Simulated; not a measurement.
Species: Bk II. Configuration: [Hg] 5f10 6p5 7s1 (not the ground configuration). Calculated with a radial shooting solver on a logarithmic mesh with Libxc functionals: non-relativistic Kohn-Sham, revTPSS, spin-unpolarised, spherical densities, point nucleus; meta-GGA in the generalised Kohn-Sham scheme; relativity is left out, which matters for an element this heavy.

Local quantities along the radius. ELF = 1/(1 + alpha^2) is the electron localisation function; alpha = (tau - tau_W)/tau_unif compares the Pauli kinetic energy density with that of the uniform gas.

r (bohr)    ELF    alpha
0.00136   0.999  0.02891
0.001609  0.999  0.03086
0.001888  0.999  0.03320
0.002216  0.999  0.03618
0.0026    0.998  0.04002
0.003076  0.998  0.04535
0.003609  0.997  0.05219
0.004235  0.996  0.06154
0.00497   0.994  0.07465
0.00588   0.991  0.09470
0.0069    0.985   0.1234
0.008097  0.973   0.1675
0.009502  0.947   0.2373
0.01124   0.887   0.3570
0.01319   0.774   0.5411
0.01548   0.601   0.8142
0.01816   0.433    1.145
0.02132   0.343    1.385
0.02522   0.355    1.349
0.02959   0.458    1.089
0.03473   0.596   0.8235
0.04075   0.689   0.6722
0.04821   0.697   0.6586
0.05657   0.613   0.7943
0.06639   0.471    1.059
0.0779    0.388    1.256
0.09216   0.447    1.112
0.1081    0.588   0.8371
0.1269    0.668   0.7049
0.1489    0.605   0.8082
0.1762    0.409    1.201
0.2067    0.345    1.379
0.2426    0.505   0.9904
0.2847    0.685   0.6775
0.3368    0.711   0.6380
0.3952    0.534   0.9343
0.4638    0.273    1.634
0.5443    0.317    1.468
0.6387    0.602   0.8138
0.7556    0.694   0.6634
0.8867    0.591   0.8318
1.041     0.419    1.178
1.221     0.346    1.375
1.444     0.416    1.184
1.695     0.511   0.9792
1.989     0.507   0.9853
2.334     0.364    1.321
2.761     0.145    2.429
3.24      0.055    4.157
3.803     0.070    3.634
4.463     0.292    1.556
5.279     0.771   0.5445
6.195     0.954   0.2205
7.27      0.990   0.1016
8.531     0.997  0.05694
10.09     0.998  0.04097
11.84     0.998  0.03943

On this mesh the ELF has minima near r = 0.021, 0.078, 0.21, 0.46, 1.2, 3.2 bohr, which separate the shells, and maxima near 0.048 (0.70), 0.13 (0.67), 0.34 (0.71), 0.76 (0.69), 1.7 (0.51).

Run time: the calculation behind this needed 0.23 s on one thread of Intel Xeon Platinum 8259CL. The host was shared with other jobs.
